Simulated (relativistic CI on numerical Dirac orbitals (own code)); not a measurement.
Inner-shell lines of Sm³⁹⁺

Calculated at this level of theory: Dirac-Coulomb-Breit CI, orbitals from a KLI potential per configuration, a model potential for QED, unscaled Slater integrals (own radial code, finite nucleus).

Configurations in the expansion (outside the closed core 2s2 2p6 3s2 3p6): 1s²3d⁵, 1s3d⁵4p. Levels of other configurations are missing.

The table holds the strongest lines. The upper levels have an inner-shell vacancy. Auger decay, open to those above the ionisation limit, is not computed, and radiative decays to configurations outside the model are missing too. Absolute energies can be off by a few tenths of a per cent, so close lines can change order. LS names give the leading component, which can be well under half, for lower levels too. Brackets number the levels in order of energy.

```csv
E (eV),Upper,Lower,A (s⁻¹),gA (s⁻¹)
47191.6,1s3d⁵4p ⁴H°13/2 [47],1s²3d⁵ ⁴G11/2 [4],3.20e+14,4.48e+15
47193.9,1s3d⁵4p ²K°15/2 [97],1s²3d⁵ ²I13/2 [15],3.26e+14,5.21e+15
47194.1,1s3d⁵4p ²K°13/2 [89],1s²3d⁵ ²I11/2 [13],3.09e+14,4.32e+15
47197.2,1s3d⁵4p ²I°13/2 [205],1s²3d⁵ ²H11/2 [28],3.17e+14,4.44e+15
47243.7,1s3d⁵4p ⁴D°7/2 [77],1s²3d⁵ ⁴P5/2 [1],7.24e+14,5.79e+15
47245.3,1s3d⁵4p ⁶P°7/2 [122],1s²3d⁵ ⁶S5/2 [2],6.67e+14,5.34e+15
47245.8,1s3d⁵4p ⁴H°13/2 [160],1s²3d⁵ ⁴G11/2 [4],5.24e+14,7.34e+15
47246.1,1s3d⁵4p ⁴F°9/2 [158],1s²3d⁵ ⁴G7/2 [3],5.72e+14,5.72e+15
47246.6,1s3d⁵4p ²G°9/2 [201],1s²3d⁵ ²F7/2 [9],6.92e+14,6.92e+15
47246.6,1s3d⁵4p ⁴H°11/2 [177],1s²3d⁵ ⁴G9/2 [6],6.78e+14,8.13e+15
47247.2,1s3d⁵4p ²F°7/2 [232],1s²3d⁵ ²D5/2 [10],6.61e+14,5.29e+15
47247.5,1s3d⁵4p ²H°11/2 [168],1s²3d⁵ ⁴G11/2 [4],4.07e+14,4.89e+15
47247.7,1s3d⁵4p ⁴F°9/2 [257],1s²3d⁵ ⁴D7/2 [12],4.66e+14,4.66e+15
47247.8,1s3d⁵4p ⁴G°9/2 [183],1s²3d⁵ ⁴G9/2 [6],4.32e+14,4.32e+15
47248.1,1s3d⁵4p ⁴H°11/2 [273],1s²3d⁵ ⁴G9/2 [14],5.89e+14,7.07e+15
47248.2,1s3d⁵4p ²K°13/2 [260],1s²3d⁵ ²I11/2 [13],6.59e+14,9.22e+15
47248.3,1s3d⁵4p ²K°15/2 [283],1s²3d⁵ ²I13/2 [15],6.75e+14,1.08e+16
47248.6,1s3d⁵4p ⁴G°11/2 [313],1s²3d⁵ ²H9/2 [19],6.97e+14,8.36e+15
47248.9,1s3d⁵4p ²G°7/2 [301],1s²3d⁵ ²F5/2 [18],6.24e+14,4.99e+15
47248.9,1s3d⁵4p ²I°13/2 [288],1s²3d⁵ ²I13/2 [15],7.03e+14,9.84e+15
47249.2,1s3d⁵4p ²G°9/2 [362],1s²3d⁵ ²G9/2 [25],6.08e+14,6.08e+15
47249.4,1s3d⁵4p ²H°9/2 [325],1s²3d⁵ ²G7/2 [20],6.26e+14,6.26e+15
47249.4,1s3d⁵4p ²G°9/2 [346],1s²3d⁵ ²F7/2 [23],6.79e+14,6.79e+15
47249.5,1s3d⁵4p ⁴G°7/2 [332],1s²3d⁵ ⁴F5/2 [21],5.67e+14,4.53e+15
47249.5,1s3d⁵4p ²H°11/2 [364],1s²3d⁵ ²G9/2 [25],6.80e+14,8.16e+15
47249.8,1s3d⁵4p ²G°7/2 [347],1s²3d⁵ ²F7/2 [23],6.29e+14,5.03e+15
47249.9,1s3d⁵4p ⁴F°9/2 [382],1s²3d⁵ ⁴F7/2 [27],4.46e+14,4.46e+15
47250.4,1s3d⁵4p ²H°11/2 [389],1s²3d⁵ ²H11/2 [28],6.48e+14,7.78e+15
47250.4,1s3d⁵4p ²H°11/2 [416],1s²3d⁵ ²G9/2 [32],6.16e+14,7.40e+15
47250.5,1s3d⁵4p ²I°13/2 [391],1s²3d⁵ ²H11/2 [28],6.08e+14,8.51e+15
47250.6,1s3d⁵4p ²F°7/2 [406],1s²3d⁵ ²D5/2 [30],6.63e+14,5.30e+15
47250.7,1s3d⁵4p ²I°11/2 [295],1s²3d⁵ ²I13/2 [15],3.99e+14,4.78e+15
47252.1,1s3d⁵4p ²G°9/2 [398],1s²3d⁵ ²H11/2 [28],6.36e+14,6.36e+15
47253.0,1s3d⁵4p ²H°9/2 [435],1s²3d⁵ ²G7/2 [34],6.31e+14,6.31e+15
47253.6,1s3d⁵4p ²G°9/2 [423],1s²3d⁵ ²G9/2 [32],4.59e+14,4.59e+15
```

Cost: the calculation behind this took 0.9 s on one thread (processor not recorded).
